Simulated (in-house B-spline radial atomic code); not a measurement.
Orbital energies and mean radii along the 25-electron series, configuration [Ar] 3d7. The effective charge is n√(-2ε), a non-relativistic measure. Computed with an all-electron radial atomic-structure program (B-spline basis): Dirac-Hartree-Fock, average of the configuration, finite nuclei.

```json
{"ion": "Er43+", "Z": "68", "energy of 3d3/2 (Eh)": "-130.73", "mean radius of 3d3/2 (bohr)": "0.19004", "energy of 3p1/2 (Eh)": "-149.92", "mean radius of 3p1/2 (bohr)": "0.20612", "energy of 3s1/2 (Eh)": "-157.38", "mean radius of 3s1/2 (bohr)": "0.21674", "effective charge of 3d3/2": "48.508"}
{"ion": "Tm44+", "Z": "69", "energy of 3d3/2 (Eh)": "-136.32", "mean radius of 3d3/2 (bohr)": "0.1864", "energy of 3p1/2 (Eh)": "-156.32", "mean radius of 3p1/2 (bohr)": "0.202", "energy of 3s1/2 (Eh)": "-163.96", "mean radius of 3s1/2 (bohr)": "0.21257", "effective charge of 3d3/2": "49.535"}
{"ion": "Yb45+", "Z": "70", "energy of 3d3/2 (Eh)": "?", "mean radius of 3d3/2 (bohr)": "?", "energy of 3p1/2 (Eh)": "?", "mean radius of 3p1/2 (bohr)": "?", "energy of 3s1/2 (Eh)": "?", "mean radius of 3s1/2 (bohr)": "?", "effective charge of 3d3/2": "?"}
{"ion": "Lu46+", "Z": "71", "energy of 3d3/2 (Eh)": "-147.87", "mean radius of 3d3/2 (bohr)": "0.17952", "energy of 3p1/2 (Eh)": "-169.6", "mean radius of 3p1/2 (bohr)": "0.19417", "energy of 3s1/2 (Eh)": "-177.59", "mean radius of 3s1/2 (bohr)": "0.2046", "effective charge of 3d3/2": "51.59"}
{"ion": "Hf47+", "Z": "72", "energy of 3d3/2 (Eh)": "-153.82", "mean radius of 3d3/2 (bohr)": "0.17625", "energy of 3p1/2 (Eh)": "-176.47", "mean radius of 3p1/2 (bohr)": "0.19043", "energy of 3s1/2 (Eh)": "-184.65", "mean radius of 3s1/2 (bohr)": "0.2008", "effective charge of 3d3/2": "52.619"}
{"ion": "Ta48+", "Z": "73", "energy of 3d3/2 (Eh)": "-159.89", "mean radius of 3d3/2 (bohr)": "0.1731", "energy of 3p1/2 (Eh)": "-183.51", "mean radius of 3p1/2 (bohr)": "0.18681", "energy of 3s1/2 (Eh)": "-191.87", "mean radius of 3s1/2 (bohr)": "0.1971", "effective charge of 3d3/2": "53.647"}
{"ion": "W49+", "Z": "74", "energy of 3d3/2 (Eh)": "-166.08", "mean radius of 3d3/2 (bohr)": "0.17004", "energy of 3p1/2 (Eh)": "-190.7", "mean radius of 3p1/2 (bohr)": "0.18329", "energy of 3s1/2 (Eh)": "-199.25", "mean radius of 3s1/2 (bohr)": "0.19352", "effective charge of 3d3/2": "54.676"}
{"ion": "Re50+", "Z": "75", "energy of 3d3/2 (Eh)": "-172.39", "mean radius of 3d3/2 (bohr)": "0.16709", "energy of 3p1/2 (Eh)": "-198.06", "mean radius of 3p1/2 (bohr)": "0.17987", "energy of 3s1/2 (Eh)": "-206.8", "mean radius of 3s1/2 (bohr)": "0.19003", "effective charge of 3d3/2": "55.705"}
{"ion": "Os51+", "Z": "76", "energy of 3d3/2 (Eh)": "-178.83", "mean radius of 3d3/2 (bohr)": "0.16423", "energy of 3p1/2 (Eh)": "-205.59", "mean radius of 3p1/2 (bohr)": "0.17655", "energy of 3s1/2 (Eh)": "-214.52", "mean radius of 3s1/2 (bohr)": "0.18664", "effective charge of 3d3/2": "56.735"}
{"ion": "Ir52+", "Z": "77", "energy of 3d3/2 (Eh)": "-185.38", "mean radius of 3d3/2 (bohr)": "0.16147", "energy of 3p1/2 (Eh)": "-213.29", "mean radius of 3p1/2 (bohr)": "0.17333", "energy of 3s1/2 (Eh)": "-222.41", "mean radius of 3s1/2 (bohr)": "0.18334", "effective charge of 3d3/2": "57.765"}
{"ion": "Pt53+", "Z": "78", "energy of 3d3/2 (Eh)": "-192.06", "mean radius of 3d3/2 (bohr)": "0.15878", "energy of 3p1/2 (Eh)": "-221.16", "mean radius of 3p1/2 (bohr)": "0.17019", "energy of 3s1/2 (Eh)": "-230.47", "mean radius of 3s1/2 (bohr)": "0.18013", "effective charge of 3d3/2": "58.796"}
{"ion": "Au54+", "Z": "79", "energy of 3d3/2 (Eh)": "?", "mean radius of 3d3/2 (bohr)": "?", "energy of 3p1/2 (Eh)": "?", "mean radius of 3p1/2 (bohr)": "?", "energy of 3s1/2 (Eh)": "?", "mean radius of 3s1/2 (bohr)": "?", "effective charge of 3d3/2": "?"}
{"ion": "Hg55+", "Z": "80", "energy of 3d3/2 (Eh)": "-205.77", "mean radius of 3d3/2 (bohr)": "0.15366", "energy of 3p1/2 (Eh)": "-237.42", "mean radius of 3p1/2 (bohr)": "0.16416", "energy of 3s1/2 (Eh)": "-247.14", "mean radius of 3s1/2 (bohr)": "0.17396", "effective charge of 3d3/2": "60.86"}
{"ion": "Tl56+", "Z": "81", "energy of 3d3/2 (Eh)": "-212.82", "mean radius of 3d3/2 (bohr)": "0.15121", "energy of 3p1/2 (Eh)": "-245.83", "mean radius of 3p1/2 (bohr)": "0.16126", "energy of 3s1/2 (Eh)": "-255.74", "mean radius of 3s1/2 (bohr)": "0.171", "effective charge of 3d3/2": "61.892"}
{"ion": "Pb57+", "Z": "82", "energy of 3d3/2 (Eh)": "?", "mean radius of 3d3/2 (bohr)": "?", "energy of 3p1/2 (Eh)": "?", "mean radius of 3p1/2 (bohr)": "?", "energy of 3s1/2 (Eh)": "?", "mean radius of 3s1/2 (bohr)": "?", "effective charge of 3d3/2": "?"}
{"ion": "Bi58+", "Z": "83", "energy of 3d3/2 (Eh)": "-227.27", "mean radius of 3d3/2 (bohr)": "0.14651", "energy of 3p1/2 (Eh)": "-263.19", "mean radius of 3p1/2 (bohr)": "0.15568", "energy of 3s1/2 (Eh)": "-273.52", "mean radius of 3s1/2 (bohr)": "0.16528", "effective charge of 3d3/2": "63.96"}
{"ion": "Po59+", "Z": "84", "energy of 3d3/2 (Eh)": "-234.68", "mean radius of 3d3/2 (bohr)": "0.14427", "energy of 3p1/2 (Eh)": "-272.15", "mean radius of 3p1/2 (bohr)": "0.15299", "energy of 3s1/2 (Eh)": "-282.69", "mean radius of 3s1/2 (bohr)": "0.16252", "effective charge of 3d3/2": "64.994"}
```

Question: Fill in the row of Yb45+.

Answer: energy of 3d3/2 (Eh): -142.03; mean radius of 3d3/2 (bohr): 0.1829; energy of 3p1/2 (Eh): -162.88; mean radius of 3p1/2 (bohr): 0.19802; energy of 3s1/2 (Eh): -170.7; mean radius of 3s1/2 (bohr): 0.20852; effective charge of 3d3/2: 50.563.

Question: Fill in the row of Au54+.

Answer: energy of 3d3/2 (Eh): -198.85; mean radius of 3d3/2 (bohr): 0.15618; energy of 3p1/2 (Eh): -229.2; mean radius of 3p1/2 (bohr): 0.16713; energy of 3s1/2 (Eh): -238.72; mean radius of 3s1/2 (bohr): 0.17701; effective charge of 3d3/2: 59.828.

Question: Fill in the row of Pb57+.

Answer: energy of 3d3/2 (Eh): -219.98; mean radius of 3d3/2 (bohr): 0.14883; energy of 3p1/2 (Eh): -254.41; mean radius of 3p1/2 (bohr): 0.15844; energy of 3s1/2 (Eh): -264.54; mean radius of 3s1/2 (bohr): 0.1681; effective charge of 3d3/2: 62.926.

Question: How does the screening of 3d3/2 change?

Answer: Z less the effective charge goes from 19.49 at Z = 68 to 19.01 at Z = 84; as the effective charge is taken from the energy by the non-relativistic formula, relativistic binding enters this too.

Timing: 17 timed runs behind this took 0.4 to 0.92 s of wall time each (median 0.59 s), on one thread (processor not recorded).
